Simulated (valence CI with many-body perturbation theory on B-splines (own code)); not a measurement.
Values are calculated unless marked as measured or tabulated.
**Db2+ in three bases**

Method: relativistic CI+MBPT: three valence electrons over a frozen Dirac-Fock core [Rn] 5f14, radial functions for each j: 7 s, 7 p, 8 d, 6 f, 4 g, 1 h, with the one-electron correlation potential Σ1 (screened to all orders), the two-electron term Σ2, the three-electron term Σ3, Breit, model QED; selected single and double excitations, second order for the rest, scaled by the run's own slope (own B-spline code, finite nucleus).

No measured levels were compared; by estimate terms of the open shell hold to 2 to 4 % of their energy, and close levels can change places; different configurations can be misplaced against each other by 1,000 to 8,000 cm⁻¹.

The reference run has the lowest level 6d 7s2 2D_3/2 and an ionisation energy of 24.6377 eV. Its largest variational space holds 10328 state functions.

Names give the largest LS component (configuration and term), which can be under half, so a name can repeat, a term be missing and a line seem to break the LS rules; names also repeat where a configuration has a term twice. Letters in brackets count levels of one name in rising energy.

Changed runs:
A. basis 6 s, 6 p, 5 d, 5 f, 1 g
B. basis 5 s, 5 p, 4 d, 4 f

Excitation energies of the reference run in cm⁻¹, and shifts in cm⁻¹:

```
                 Level  Reference        A        B
         6d2 7s 4F_3/2       4105      +14     +107
         6d2 7s 4F_5/2       4176      +36     +130
         6d 7s2 2D_5/2      10744      -17      -13
         6d2 7s 4F_7/2      11284     +6.5     +104
         6d2 7s 4P_1/2      13841     +123     +116
        6d3 4F_3/2 [a]      14692     +188     +269
         6d2 7s 4F_9/2      16424      +43     +215
         6d2 7s 2F_5/2      18544     +103     +466
         6d2 7s 4P_3/2      18584      +69      +50
         6d2 7s 2P_1/2      18936     +102      +94
        6d3 4F_3/2 [b]      19691     +129     +191
         6d2 7s 4P_5/2      20430      +98     +257
Ionisation energy (eV)    24.6377  -0.0166  -0.0346
```

Run times: 3 timed runs behind this took 71 to 89 s of wall time each, on one thread of Arm Neoverse V2. The hosts were shared with other jobs.
